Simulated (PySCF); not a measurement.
# Electric field gradients of Pd(PH3)2(C2Me2), C$_{4}$H$_{12}$P$_{2}$Pd

Bonds: Pd1-P2, Pd1-P6, Pd1-C10, Pd1-C12, C10-C11, C10-C12, C12-C13. P2 carries H3, H4, H5; P6 carries H7, H8, H9; C11 carries H14, H15, H16; C13 carries H17, H18, H19.

Method: field gradients with picture change at PBE0/pcSseg-1 (x2c-TZVPall-2c with s functions decontracted on Pd), two-component X2C with spin–orbit coupling (screened-nuclear two-electron part), gas phase, finite nuclei, PBE0-D3(BJ)/def2-SVP geometry; PySCF 2.14 with density-fitted X2C routines.

Quadrupole moments (barn): 105Pd 0.66. Density functionals give field gradients at transition metals only roughly, most of all for d10 centres.

(1) Give Vzz, the asymmetry η and eQq/h.

(2) What do the heavy atoms' gradients become without picture change?

Answers

(1) 
```tsv
nucleus	atoms	Vzz (au)	η	eQq/h (MHz)
105Pd	Pd1	-1.100	0.82	-170.6
```

(2) 
```csv
atoms,with picture change,without
Pd1,-1.100,-1.349
```

Vzz in au. Without picture change the untransformed operator acts on decoupled orbitals, whose amplitude near the nucleus is too large.

Run time: the PySCF run behind this (19 atoms in its input) needed 5 min (wall time) on one thread of Intel Xeon 6975P-C, with a peak memory of 1.9 GiB. The host was shared with other jobs, which can slow a run.
